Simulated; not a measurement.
Species: Pu4+. Configuration: [Rn] 5f4 (the NIST ground configuration).

All-electron calculation, Dirac Kohn-Sham, LDA (Slater exchange, Perdew-Wang correlation), spin-unpolarised, spherical densities, point nucleus; open shells fill j = l - 1/2 first. Program: a radial shooting solver on a logarithmic mesh with Libxc functionals.

Energy parts (eV):
part                       energy
total                  -807486.03
kinetic                1003193.62
electron-nucleus      -2094067.37
Hartree                 296506.33
exchange-correlation    -13118.61

Orbitals (lengths in bohr, moments of r in powers of bohr; <r^-3> diverges for s and p1/2):
1s1/2: occ. 2; eigenvalue (eV) -122056.7
2s1/2: occ. 2; eigenvalue (eV) -23016.93
2p1/2: occ. 2; eigenvalue (eV) -22209.94
2p3/2: occ. 4; eigenvalue (eV) -17949.40; <r^-3> 38190
3s1/2: occ. 2; eigenvalue (eV) -5881.405
3p1/2: occ. 2; eigenvalue (eV) -5515.058
3p3/2: occ. 4; eigenvalue (eV) -4527.844; <r^-3> 9558
3d3/2: occ. 4; eigenvalue (eV) -3953.123; <r^-3> 1706
3d5/2: occ. 6; eigenvalue (eV) -3755.276; <r^-3> 1296
4s1/2: occ. 2; eigenvalue (eV) -1547.766
4p1/2: occ. 2; eigenvalue (eV) -1381.940
4p3/2: occ. 4; eigenvalue (eV) -1121.445; <r^-3> 2552
4d3/2: occ. 4; eigenvalue (eV) -859.0329; <r^-3> 429.6
4d5/2: occ. 6; eigenvalue (eV) -811.4847; <r^-3> 317.3
4f5/2: occ. 6; eigenvalue (eV) -465.9240; <r^-3> 79.42
4f7/2: occ. 8; eigenvalue (eV) -453.2959; <r^-3> 74.12
5s1/2: occ. 2; eigenvalue (eV) -379.7326
5p1/2: occ. 2; eigenvalue (eV) -314.1649
5p3/2: occ. 4; eigenvalue (eV) -250.3111; <r^-3> 623.2
5d3/2: occ. 4; eigenvalue (eV) -154.4872; <r^-3> 87.85
5d5/2: occ. 6; eigenvalue (eV) -144.9385; <r^-3> 63.93
5f5/2: occ. 4; eigenvalue (eV) -43.5301; <r^-3> 8.165
5f7/2: occ. 0; eigenvalue (eV) -42.2934; <r^-3> 7.471
6s1/2: occ. 2; eigenvalue (eV) -89.3949
6p1/2: occ. 2; eigenvalue (eV) -69.5261
6p3/2: occ. 4; eigenvalue (eV) -58.0234; <r^-3> 109.7

The highest occupied level is 5f5/2 at -43.530 eV. The density falls to 0.001 e/bohr^3 at r = 3.36 bohr. Summed over all electrons, <r^2> = 46.82 bohr^2, which gives a Langevin (diamagnetic) susceptibility term of -37.1 x 10^-6 cm^3/mol.

Run time: the run behind this took 0.19 s of wall time on one thread (processor not recorded).
